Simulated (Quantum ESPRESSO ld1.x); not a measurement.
Pa LV, 37 electrons, occupied as [Kr] 4d1.

Method: scalar-relativistic Kohn-Sham, LDA (Slater exchange, VWN5 correlation), spin-polarised, spherical densities, point nucleus; open shells are filled with parallel spins first; computed with ld1.x of Quantum ESPRESSO 7.5.

Energy parts (hartree):
part                      energy
total                 -24971.006
kinetic                29633.358
electron-nucleus      -58913.740
Hartree                 4638.512
exchange-correlation    -329.136

Orbitals (lengths in bohr, moments of r in powers of bohr; <r^-3> diverges for s and p1/2):
| orbital | occ. | eigenvalue (hartree) | <r^-3> |
|---|---|---|---|
| 1s up | 1 | -4259.89 | - |
| 1s down | 1 | -4259.88 | - |
| 2s up | 1 | -881.052 | - |
| 2s down | 1 | -880.995 | - |
| 2p up | 3 | -752.549 | 45420 |
| 2p down | 3 | -752.499 | 45430 |
| 3s up | 1 | -298.260 | - |
| 3s down | 1 | -298.219 | - |
| 3p up | 3 | -262.213 | 11350 |
| 3p down | 3 | -262.169 | 11360 |
| 3d up | 5 | -231.589 | 1280 |
| 3d down | 5 | -231.535 | 1280 |
| 4s up | 1 | -140.526 | - |
| 4s down | 1 | -140.380 | - |
| 4p up | 3 | -127.205 | 3871 |
| 4p down | 3 | -127.060 | 3870 |
| 4d up | 1 | -115.048 | 431.1 |
| 4d down | 0 | -114.903 | 431.0 |

The highest occupied level is 4d up at -3130.6 eV. The density falls to 0.001 e/bohr^3 at r = 0.82 bohr. Spin moment in Bohr magnetons: 1. Summed over all electrons, <r^2> = 1.421 bohr^2, which gives a Langevin (diamagnetic) susceptibility term of -1.13 x 10^-6 cm^3/mol. For comparison, the ionisation energy in NIST's Atomic Spectra Database is 3193 eV (theoretical). In exact Kohn-Sham theory the highest level is minus the ionisation energy, but local and semilocal functionals leave it too shallow, through self-interaction and a potential that decays too fast; potentials with the right tail come closer.

Beside tabulated values, note that scalar-relativistic runs lack spin-orbit coupling.

The run behind this needed 0.73 s on one thread (processor not recorded).
